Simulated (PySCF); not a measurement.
A PySCF script (with the pyscf-properties extension) for the NMR shieldings of `C=[CH][Al@H-]([NH3+])[S]C(C)C`, C₅H₁₄AlNS, on a GFN2-xTB geometry:

```python
import basis_set_exchange as bse
import numpy as np
from pyscf import gto, dft
from pyscf.prop import nmr

atoms = """
C    -2.415127   -1.385811    1.387316
C    -2.007432   -1.237318    0.126899
Al   -0.974358    0.414345   -0.278745
N    -2.102509    1.374458   -1.722615
S     0.806142    0.349669   -1.629987
C     2.088193   -0.170494   -0.422523
C     1.502917   -1.088281    0.635454
C     2.720939    1.060708    0.204227
H    -2.222945   -0.616626    2.124812
H    -2.960612   -2.246313    1.756791
H    -2.245318   -2.066878   -0.544926
H    -0.906244    1.544789    0.780026
H    -1.551690    2.173518   -2.036393
H    -2.224582    0.757201   -2.525155
H    -3.015955    1.708341   -1.426916
H     2.829978   -0.712207   -1.017913
H     0.765597   -0.539561    1.233201
H     2.286512   -1.456355    1.297132
H     1.000399   -1.939391    0.176787
H     3.115351    1.719118   -0.566625
H     3.531442    0.770492    0.872059
H     1.968890    1.605983    0.774674
"""
names = dict.fromkeys(["C", "Al", "N", "S", "H"], "pcSseg-1")
basis = {el: gto.basis.parse(bse.get_basis(n, elements=[el], fmt="nwchem")) for el, n in names.items()}
mol = gto.M(atom=atoms, basis=basis, charge=0, verbose=0)
mf = dft.RKS(mol, xc="PBE0")
mf.grids.level = 2
mf.grids.alignment = dft.numint.BLKSIZE   # the property module wants whole blocks of grid points
mf.conv_tol = 1e-9
mf.kernel()

calc = nmr.RKS(mf)   # GIAO
C = mf.mo_coeff
Co = C[:, mf.mo_occ > 0]
resp = mf.gen_response(singlet=True, hermi=2)
def vind(x):   # induced exchange potential for any number of trial vectors
    d = np.einsum("pi,xij,qj->xpq", C, 2 * x.reshape(-1, C.shape[1], Co.shape[1]), Co, optimize=True)
    return np.einsum("xpq,pi,qj->xij", resp(d - d.transpose(0, 2, 1)), C, Co, optimize=True).ravel()
mo1, _ = nmr.rhf.solve_mo1(calc, with_cphf=vind)
sigma = calc.kernel(mo1)
for i, s in enumerate(sigma):   # ppm
    print("%2d %-2s %9.2f" % (i, mol.atom_pure_symbol(i), np.trace(s) / 3))
```

**Question.** Give the expected output.

**Answer.** 
```
 0 C      40.22
 1 C      26.06
 2 Al    423.45
 3 N     233.32
 4 S     583.61
 5 C     148.72
 6 C     148.77
 7 C     155.11
 8 H      25.35
 9 H      25.05
10 H      24.61
11 H      27.01
12 H      29.29
13 H      29.49
14 H      29.71
15 H      28.76
16 H      30.46
17 H      30.07
18 H      29.81
19 H      30.08
20 H      30.47
21 H      30.13
```

These numbers come from an equivalent density-fitted implementation of the same equations, which agrees with the script to about 0.01 ppm for H and up to a few tenths of a ppm for heavy atoms, so last digits may differ.

Size and cost of the density-fitted run: 220 basis functions, 69 s wall time on 1 thread of an Arm Neoverse V1, shared host; peak memory 1.1 GiB.
